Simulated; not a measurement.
Start from `Cl[SiH2][SiH]1CC1` and change one atom or group to get `[SiH3][SiH]1CC1`.

PBE0-D4/def2-TZVP geometries, multiplicity 1. Each molecule was computed in one conformer, which needn't be the lowest.

```json
{"property": "HOMO–LUMO gap (PBE0/def2-TZVPP) / eV", "`Cl[SiH2][SiH]1CC1`": "6.32"}
{"property": "LUMO energy (PBE0/def2-TZVPP) / eV", "`Cl[SiH2][SiH]1CC1`": "-0.66"}
{"property": "HOMO energy (PBE/def2-TZVPP) / eV", "`Cl[SiH2][SiH]1CC1`": "-5.90"}
{"property": "HOMO–LUMO gap (PBE/def2-TZVPP) / eV", "`Cl[SiH2][SiH]1CC1`": "4.40"}
{"property": "size of the dipole moment (ωB97M-V/def2-TZVPP) / D", "`Cl[SiH2][SiH]1CC1`": "1.27"}
{"property": "LUMO energy (B3LYP/def2-TZVPP) / eV", "`Cl[SiH2][SiH]1CC1`": "-0.83"}
```

Task: What does the change do to each property? (An estimate is asked.)

Result: the program gave:
```json
{"property": "HOMO–LUMO gap (PBE0/def2-TZVPP) / eV", "`[SiH3][SiH]1CC1`": "6.66", "shift": "0.34"}
{"property": "LUMO energy (PBE0/def2-TZVPP) / eV", "`[SiH3][SiH]1CC1`": "-0.19", "shift": "0.47"}
{"property": "HOMO energy (PBE/def2-TZVPP) / eV", "`[SiH3][SiH]1CC1`": "-5.78", "shift": "0.12"}
{"property": "HOMO–LUMO gap (PBE/def2-TZVPP) / eV", "`[SiH3][SiH]1CC1`": "4.78", "shift": "0.38"}
{"property": "size of the dipole moment (ωB97M-V/def2-TZVPP) / D", "`[SiH3][SiH]1CC1`": "0.10", "shift": "-1.17"}
{"property": "LUMO energy (B3LYP/def2-TZVPP) / eV", "`[SiH3][SiH]1CC1`": "-0.37", "shift": "0.46"}
```

With PBE0 the HOMO rises by 0.13 eV and the LUMO rises by 0.47 eV, so the gap widens by about 0.34 eV. PBE moves the HOMO by 0.12 eV and ωB97M-V by 0.13 eV. Dipoles are sizes alone; their direction can turn.

B3LYP here is the variant with VWN-RPA as its local correlation; programs differ in this.

Positive LUMOs are unbound, so they and the gaps depend on the basis.

Wall times of runs on species here (12 atoms): PBE0-D4/def2-TZVPP single point (2 runs), 2.2 to 4.7 s each; wB97M-V/def2-TZVPP single point (2 runs), 7.5 to 18 s each; PBE0-D4/def2-TZVP relaxation (2 runs), 19 to 43 s each. They ran on 4 threads of Arm Neoverse N1 or Intel Xeon 6975P-C. The hosts were shared with other jobs. The program was a development build.
